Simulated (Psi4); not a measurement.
Br₃In (SMILES [Br][In]([Br])[Br]), singlet, at a GFN2-xTB geometry (such geometries of metal compounds can be far from the true shape) (all electrons, no relativity). Base run: Psi4 with HF/STO-3G.

Input for Psi4:
```
memory 2 GB

molecule {
0 1
  In   -0.00000000   -0.00000000   -0.00000000
  Br   -1.98881671   -1.48844692   -0.19430253
  Br    0.00646487    2.22371074   -1.12413895
  Br    1.98235183   -0.73526381    1.31844148
}

set basis sto-3g
set scf_type pk

energy('scf')
print_variables()
```

The base run was repeated with changes; each row names its change, and settings that it needs were set with it.

| change | ΔE vs base (eV) | <S^2> | SCF cycles | dipole (D) |
|---|---|---|---|---|
| base | 0.00 | 0.000 | 7 | 0.00 |
| charge = 1; multiplicity = 4; reference = restricted open-shell | (withheld) | - | 19 | - |
| charge = 0; multiplicity = 5 | 11.34 | 6.001 | 9 | 3.67 |
| charge = 0; multiplicity = 5; reference = restricted open-shell | 11.35 | - | 13 | 3.66 |
| charge = 1; multiplicity = 4 | 12.92 | 3.761 | 9 | - |
| charge = 2; multiplicity = 1 | (withheld) | 0.000 | 6 | - |
| charge = 1; multiplicity = 2 | 8.48 | 0.755 | 8 | - |
| charge = 1; multiplicity = 2; reference = restricted open-shell | 8.51 | - | 6 | - |
| charge = -1; multiplicity = 2 | 3.83 | 0.772 | 7 | - |
| charge = 0; multiplicity = 3 | (withheld) | (withheld) | 7 | 0.00 |
| reference = unrestricted | 0.00 | 0.000 | 7 | 0.00 |
| charge = 0; multiplicity = 3; reference = restricted open-shell | 6.95 | - | 6 | 0.00 |

**Question.** Some entries are withheld; supply them.

**Answer.** 
- charge = 1; multiplicity = 4; reference = restricted open-shell, ΔE vs base (eV): 12.96
- charge = 2; multiplicity = 1, ΔE vs base (eV): 23.76
- charge = 0; multiplicity = 3, ΔE vs base (eV): 6.87
- charge = 0; multiplicity = 3, <S^2>: 2.017

Open shells are given as the SCF converged; they aren't shown to be the lowest states, and a large step between rows can be another state.

All states are at the same geometry, so the differences are vertical. Another spin state of an ion may lie lower. Anions depend strongly on diffuse functions, and one that lies above the neutral species isn't bound at this level. A row whose <S^2> is well above S(S+1) is a mixture of spin states.
